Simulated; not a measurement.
`C[O][Ge]([OH])([SiH3])[Cl]` + `CO[SiH](C)O` → `C[O][Ge]([CH3])([OH])[Cl]` + `C[SiH](O)O[SiH3]`  (redistribution)

Computed with an electronic-structure code on PBE0-D4/def2-TZVP structures; ΔE is electronic, products minus reactants. CCSD(T)/CBS is the MP2 limit (def2-TZVPP, def2-QZVPP) plus CCSD(T) − MP2 in def2-TZVPP, frozen cores. DFT in def2-TZVPP. For Ge outer-core shells are correlated without core-valence functions, which leaves a few kJ/mol of doubt a bond. Scalar relativity is left out up to krypton. Each species was taken in one conformer, which may not be the lowest.

`C[O][Ge]([OH])([SiH3])[Cl]`:

```xyz
13

C     0.721   -1.278   -1.590
O     0.010   -1.391   -0.376
Ge    0.078   -0.116    0.847
O    -0.613   -0.849    2.288
Si   -1.041    1.923    0.334
Cl    2.189    0.283    1.171
H     0.559   -2.199   -2.153
H     1.795   -1.154   -1.422
H     0.364   -0.438   -2.198
H    -0.307   -1.752    2.418
H    -0.801    2.877    1.442
H    -0.464    2.441   -0.931
H    -2.489    1.652    0.168
```

`CO[SiH](C)O`:

Cartesian coordinates in Å:
```
C 2.150 -0.025 -0.066
O 0.895 0.332 0.458
Si -0.527 -0.018 -0.280
C -1.861 0.700 0.772
O -0.787 -1.640 -0.406
H 2.924 0.500 0.498
H 2.327 -1.103 0.026
H 2.244 0.256 -1.123
H -0.477 0.541 -1.665
H -1.872 0.211 1.749
H -1.701 1.769 0.927
H -2.839 0.558 0.308
H -0.478 -2.081 -1.197
```

`C[O][Ge]([CH3])([OH])[Cl]`:

Z-matrix (Å, degrees):
```
C
O 1 1.412
H 1 1.096 2 111.6
H 1 1.092 2 107.7 3 -118.9
H 1 1.096 2 111.7 3 122.1
Ge 2 1.758 1 120.5 3 -63.6
O 6 1.766 2 110.1 1 -54.0
C 6 1.918 2 108.4 1 -176.9
Cl 6 2.165 2 107.8 1 60.4
H 7 0.960 6 112.5 2 101.5
H 8 1.090 6 108.9 2 66.3
H 8 1.089 6 109.7 2 -173.8
H 8 1.089 6 109.4 2 -53.3
```

`C[SiH](O)O[SiH3]`:

Z-matrix (Å, degrees):
```
C
Si 1 1.849
H 1 1.093 2 110.7
H 1 1.092 2 110.6 3 -119.7
H 1 1.092 2 110.8 3 120.1
O 2 1.644 1 106.3 3 58.6
O 2 1.637 1 111.1 3 -62.4
H 2 1.485 1 113.0 3 179.6
H 6 0.958 2 117.9 1 172.0
Si 7 1.634 2 144.7 1 61.2
H 10 1.486 7 110.2 2 81.9
H 10 1.488 7 110.7 2 -38.6
H 10 1.484 7 108.4 2 -158.5
```

CCSD(T)/CBS gives -196.1 kJ/mol.

Problem. Another level gave -194.7 kJ/mol. Which?
A. PBE/def2-TZVPP
B. CCSD(T)/def2-TZVPP
C. PBE0/def2-TZVPP
D. r2SCAN-D4/def2-TZVPP

Solution. B. CCSD(T)/def2-TZVPP -194.7, PBE0 -175.8, r2SCAN-D4 -186.1, PBE -163.2 kJ/mol.

Largest T1 diagnostic among the species: 0.012.

From PBE to PBE0 (25 % exact exchange), in def2-TZVPP and without D4, ΔE moves by −12.5 kJ/mol.

CCSD(T)/CBS has its own doubt, a few kJ/mol and more with outer-core shells, so smaller differences from it don't rank the levels.

Wall times of runs on species here (13 atoms): r2SCAN-D4/def2-TZVPP single point (4 runs), 3.5 to 18 s each; MP2/def2-QZVPP single point (4 runs), 5.5 to 13 s each; PBE0-D4/def2-TZVPP single point (4 runs), 2.9 to 13 s each; CCSD(T)/def2-TZVPP single point (4 runs), 6.5 to 17 s each; PBE0-D4/def2-TZVP relaxation (4 runs), 45 to 63 s each. They ran on one NVIDIA H100 GPU, with 2 threads of AMD EPYC 7R13. The hosts and some GPUs were shared, and the program was a development build.
